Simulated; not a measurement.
Program: an electronic-structure code. Geometries: PBE0-D4/def2-TZVP. ΔE: electronic, gas phase. CBS: MP2 limit from def2 TZ/QZ plus the TZ coupled-cluster correction, frozen cores. DFT in def2-TZVPP. One conformer a species, not always the lowest. Close contacts that the SMILES don't draw, and that count in the energies: S···Al 2.54 Å in `[AlH2][O]CS`.

`OC(F)[SiH2][SiH3]` + `[AlH2][O]CS` → `OC(F)[SiH2]S` + `[AlH2][O]C[SiH3]`  (redistribution)

CCSD(T)/CBS gives -67.7 kJ/mol.

Problem. Another level gave -64.4 kJ/mol. Which?
A. ωB97X-V/def2-TZVPP
B. ωB97M-V/def2-TZVPP
C. PBE/def2-TZVPP
D. r2SCAN/def2-TZVPP

Solution. A. ωB97X-V -64.4, ωB97M-V -72.1, r2SCAN -58.6, PBE -51.9 kJ/mol.

Largest T1 diagnostic among the species: 0.013.

In def2-TZVPP, CCSD(T) changes the Hartree–Fock value by +13.9 kJ/mol (the triples alone add +3.3 kJ/mol) and MP2 changes it by +5.4 kJ/mol.

CCSD(T)/CBS has its own doubt, a few kJ/mol and more with outer-core shells, so smaller differences from it don't rank the levels.

Wall times of runs on species here: PBE0-D4/def2-TZVP vibrational analysis (2 runs), 3.6 to 3.9 min each. They ran on 2 threads of AMD EPYC 7R43 or Arm Neoverse V1. Shared hosts; development build.
